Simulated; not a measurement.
W XVIII, 57 electrons, occupied as [Kr] 4d10 4f11.

Method: Dirac Kohn-Sham, PBE, spin-unpolarised, spherical densities, finite nucleus; open shells fill j = l - 1/2 first; Fermi nuclear charge, rms radius 5.3658 fm; computed with a radial shooting solver on a logarithmic mesh with Libxc functionals.

Energy parts (eV):
total: -436948.87
kinetic: 492299.11
electron-nucleus: -1068578.50
Hartree: 147787.62
exchange-correlation: -8457.10

Orbitals (lengths in bohr, moments of r in powers of bohr; r(90%) holds 90 % of the orbital's charge):
1s1/2: occ. 2; eigenvalue (eV) -69772.29; <r^4> 5.822e-07; r(90%) 0.0334
2s1/2: occ. 2; eigenvalue (eV) -12361.41; <r^4> 0.00008707; r(90%) 0.120
2p1/2: occ. 2; eigenvalue (eV) -11841.38; <r^4> 0.00005242; r(90%) 0.106
2p3/2: occ. 4; eigenvalue (eV) -10488.22; <r^4> 0.00007637; r(90%) 0.116
3s1/2: occ. 2; eigenvalue (eV) -3147.419; <r^4> 0.003210; r(90%) 0.295
3p1/2: occ. 2; eigenvalue (eV) -2915.213; <r^4> 0.002831; r(90%) 0.287
3p3/2: occ. 4; eigenvalue (eV) -2622.269; <r^4> 0.003738; r(90%) 0.307
3d3/2: occ. 4; eigenvalue (eV) -2230.467; <r^4> 0.002535; r(90%) 0.279
3d5/2: occ. 6; eigenvalue (eV) -2166.723; <r^4> 0.002759; r(90%) 0.285
4s1/2: occ. 2; eigenvalue (eV) -949.3427; <r^4> 0.07183; r(90%) 0.638
4p1/2: occ. 2; eigenvalue (eV) -852.3914; <r^4> 0.07724; r(90%) 0.651
4p3/2: occ. 4; eigenvalue (eV) -782.4624; <r^4> 0.09994; r(90%) 0.694
4d3/2: occ. 4; eigenvalue (eV) -622.2972; <r^4> 0.1186; r(90%) 0.728
4d5/2: occ. 6; eigenvalue (eV) -609.0132; <r^4> 0.1278; r(90%) 0.742
4f5/2: occ. 6; eigenvalue (eV) -405.5834; <r^4> 0.1857; r(90%) 0.818
4f7/2: occ. 5; eigenvalue (eV) -402.7991; <r^4> 0.1919; r(90%) 0.825
5s1/2: occ. 0; eigenvalue (eV) -403.3728; <r^4> 1.169; r(90%) 1.28
5p1/2: occ. 0; eigenvalue (eV) -367.1517; <r^4> 1.391; r(90%) 1.33
5p3/2: occ. 0; eigenvalue (eV) -349.0131; <r^4> 1.687; r(90%) 1.40
5d3/2: occ. 0; eigenvalue (eV) -291.1000; <r^4> 2.416; r(90%) 1.54
5d5/2: occ. 0; eigenvalue (eV) -287.7220; <r^4> 2.536; r(90%) 1.55
5f5/2: occ. 0; eigenvalue (eV) -220.2377; <r^4> 4.566; r(90%) 1.81
5f7/2: occ. 0; eigenvalue (eV) -219.4927; <r^4> 4.639; r(90%) 1.82

The highest occupied level is 4f7/2 at -402.80 eV. The configuration is held as typed, so some empty levels lie below it. The density falls to 0.001 e/bohr^3 at r = 1.64 bohr. For comparison, the ionisation energy in NIST's Atomic Spectra Database is 421 eV (semi-empirical). In exact Kohn-Sham theory the highest level is minus the ionisation energy, but local and semilocal functionals leave it too shallow, through self-interaction and a potential that decays too fast; potentials with the right tail come closer. Summed over all electrons, <r^2> = 9.133 bohr^2, which gives a Langevin (diamagnetic) susceptibility term of -7.23 x 10^-6 cm^3/mol.

Beside tabulated values, note that spin-unpolarised runs miss the spin-polarisation part of the exchange energy of open shells.

Cost: the run behind this took 0.13 s (wall time) on one thread (processor not recorded).
